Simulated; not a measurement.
Values are calculated unless marked as measured or tabulated.
Md96+, 5 electrons, occupied as [He] 2s2 2p1. Level of theory: scalar-relativistic Kohn-Sham, PBE, spin-polarised, spherical densities, finite nucleus; open shells are filled with parallel spins first (spin-orbit coupling, left out, can overturn this in heavy ions); Fermi nuclear charge, rms radius 5.89 fm (estimated from 0.836 A^(1/3) + 0.57 fm) (a radial shooting solver on a logarithmic mesh with Libxc functionals).

Normalised radial functions P(r) = r R(r), r in bohr:

r          1s down    2s up    3s up
0.0005514   2.7100   1.1204   0.5978
0.0006788   3.0893   1.2727   0.6785
0.0008425   3.5259   1.4457   0.7700
0.001037    3.9876   1.6254   0.8646
0.001277    4.4876   1.8153   0.9642
0.001572    5.0207   2.0109   1.0659
0.001952    5.5993   2.2124   1.1694
0.002403    6.1647   2.3936   1.2605
0.002958    6.7157   2.5466   1.3343
0.003642    7.2217   2.6505   1.3789
0.004521    7.6570   2.6775   1.3777
0.005566    7.9401   2.5914   1.3116
0.006853    8.0366   2.3576   1.1609
0.008437    7.8952   1.9385   0.9054
0.01047     7.4552   1.2749   0.5140
0.01289     6.7359   0.4050   0.0155
0.01587     5.7548  -0.6667  -0.5764
0.01954     4.5894  -1.8644  -1.1978
0.02426     3.3163  -3.0948  -1.7544
0.02986     2.1797  -4.0707  -2.0443
0.03677     1.2589  -4.6334  -1.9198
0.04527     0.6201  -4.6318  -1.2598
0.05618     0.2414  -4.0172  -0.0309
0.06917     0.0760  -3.0065   1.4279
0.08517     0.0178  -1.8898   2.7094
0.1049      0.0029  -0.9648   3.3429
0.1301      0.0003  -0.3676   3.0832
0.1602      0.0000  -0.1061   2.1790
0.1973      0.0000  -0.0210   1.1582
0.2429      0.0000  -0.0026   0.4436
0.3015      0.0000  -0.0002   0.1084
0.3712      0.0000  0.0000   0.0173

1s down: eigenvalue -159910 eV, 0 radial nodes, <r> = 0.0118 bohr, 90 % of the charge inside 0.0220 bohr. 2s up: eigenvalue -40488 eV, 1 radial node at r = 0.0140 bohr, <r> = 0.0481 bohr, 90 % of the charge inside 0.0753 bohr. 3s up (empty): eigenvalue -16935.9 eV, 2 radial nodes at r = 0.0130, 0.0564 bohr, <r> = 0.115 bohr, 90 % of the charge inside 0.169 bohr.

Time and hardware: the run behind this needed 0.07 s of wall time on one thread (processor not recorded).
